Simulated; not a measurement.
Species: No III. Configuration: [Rn] 5f14. Method: scalar-relativistic Kohn-Sham, PBE, spin-polarised, spherical densities, point nucleus; computed with a radial shooting solver on a logarithmic mesh with Libxc functionals.

X-ray form factor f0, the Fourier transform of the density (f0(0) = 100):

| sin(theta)/lambda (1/angstrom) | f0 (electrons) |
|---|---|
| 0.05 | 99.070 |
| 0.1 | 96.442 |
| 0.15 | 92.529 |
| 0.2 | 87.852 |
| 0.25 | 82.888 |
| 0.3 | 77.990 |
| 0.4 | 69.126 |
| 0.5 | 61.806 |
| 0.6 | 55.824 |
| 0.8 | 46.681 |
| 1 | 40.023 |
| 1.25 | 33.772 |
| 1.5 | 28.766 |
| 2 | 21.000 |

Cost: the calculation behind this needed 0.77 s of wall time on one thread (processor not recorded).
